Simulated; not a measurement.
Reactions of CH$_{8}$ClNOSi$_{2}$ (`CO[SiH2]N[SiH2]Cl`).

Isolated molecules relaxed with PBE0-D4/def2-TZVP; ΔE leaves out vibrations. CCSD(T)/CBS is the MP2 limit (def2-TZVPP, def2-QZVPP) plus CCSD(T) − MP2 in def2-TZVPP, frozen cores. This one scheme is used for every species. Elements past krypton have def2 core potentials. For Ge, Sn outer-core shells are correlated without core-valence functions, which leaves a few kJ/mol of doubt a bond. Scalar relativity is left out up to krypton. Each species was taken in one conformer, which may not be the lowest.

Task: Order these by ΔE at CCSD(T)/CBS, lowest first. (Estimate.)
A. `CO[SiH2]N[SiH2]Cl` + `[SiH3]P` → `CO[SiH2]P` + `[SiH3]N[SiH2]Cl`
B. `CO[SiH2]N[SiH2]Cl` + `C[B](C)[AlH2]` → `C[SiH2]N[SiH2]Cl` + `CO[B](C)[AlH2]`
C. `CO[SiH2]N[SiH2]Cl` + `C=[CH][SnH3]` → `CO[SiH2][SnH3]` + `C=CN[SiH2]Cl`
D. `CO[SiH2]N[SiH2]Cl` + CH₄ → `C[SiH2]Cl` + `CO[SiH2]N`
E. `CO[SiH2]N[SiH2]Cl` → `CO[Si](N)([SiH3])Cl`
F. `CO[SiH2]N[SiH2]Cl` + `C[SiH2][NH][GeH3]` → `CO[SiH2][NH][GeH3]` + `C[SiH2]N[SiH2]Cl`

Result: B (-7.7 kcal/mol), F (0.0 kcal/mol), A (+5.5 kcal/mol), E (+13.3 kcal/mol), D (+17.5 kcal/mol), C (+19.6 kcal/mol).

Largest T1 diagnostic: 0.013, for `CO[B](C)[AlH2]`.

Wall-clock times of runs on species here: PBE0-D4/def2-TZVP vibrational analysis (9 runs), 1.7 s to 4.1 min each. They ran on 2 to 4 threads of Arm Neoverse V1 or Arm Neoverse V2 (where recorded). Some shared hosts; development build.
